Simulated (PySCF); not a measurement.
technetium atom (Tc), sextet (core potentials on Tc).

Input for PySCF:
```python
from pyscf import gto, scf

mol = gto.Mole()
mol.atom = '''
    Tc    0.000000    0.000000    0.000000
'''
mol.basis = 'def2-svp'
mol.ecp = {'Tc': 'def2-svp'}
mol.charge = 0
mol.spin = 5
mol.verbose = 4
mol.build()

mf = scf.UHF(mol)
mf.kernel()
```

What total energy does HF/def2-SVP run with PySCF give?

-80.060875 Ha

Give the number of basis functions at the level HF/def2-SVP.

31

What is the computed <S^2> (HF/def2-SVP)?

8.753

Give the HOMO energy at the level HF/def2-SVP.

-6.48 eV

These values belong to an excited sextet with the configuration 4d6 5s1, on which the SCF converged, and not to the atom's 4d5 5s2 ground state. The SCF even passed through slightly lower energies on its way.
